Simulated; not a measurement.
Values are calculated unless marked as measured or tabulated.
Sc I, configuration [Ar] 3d1 4p2 (not the ground configuration).

Code: a radial shooting solver on a logarithmic mesh with Libxc functionals. Model: scalar-relativistic Kohn-Sham, BLYP, spin-polarised, spherical densities, point nucleus; open shells are filled with parallel spins first.

Energy parts (Ry):
| part | energy |
|---|---|
| total | -1528.24361 |
| kinetic | 1539.97240 |
| electron-nucleus | -3626.90747 |
| Hartree | 636.88044 |
| exchange-correlation | -78.18898 |

Orbitals (lengths in bohr, moments of r in powers of bohr; r(max) is where P^2 peaks):
orbital  occ.  eigenvalue (Ry)   r(max)      <r>     <r^2>
1s up       1        -323.4930  0.04780  0.07304  0.007175
1s down     1        -323.4906  0.04780  0.07304  0.007175
2s up       1        -35.02431   0.2836   0.3437    0.1398
2s down     1        -35.00648   0.2836   0.3436    0.1397
2p up       3        -28.71227   0.2322   0.3078    0.1171
2p down     3        -28.69679   0.2321   0.3076    0.1169
3s up       1         -4.21773   0.9255    1.074     1.332
3s down     1         -4.15134   0.9255    1.075     1.333
3p up       3         -2.64694   0.9662    1.167     1.605
3p down     3         -2.58182   0.9664    1.168     1.609
3d up       1         -0.40273    1.087    1.747     4.073
3d down     0         -0.33752    1.088    1.711     3.863
4p up       2         -0.18969    3.758    4.520     23.61

The highest occupied level is 4p up at -2.581 eV. The configuration is held as typed, so some empty levels lie below it. The density falls to 0.001 e/bohr^3 at r = 5.31 bohr. Summed over all electrons, <r^2> = 64.60 bohr^2, which gives a Langevin (diamagnetic) susceptibility term of -51.2 x 10^-6 cm^3/mol.

Run on one thread of a shared host, so times are rough (Arm Neoverse V2): 0.14 s of CPU time, 0.14 s wall, 14 iterations on 2669 mesh points.
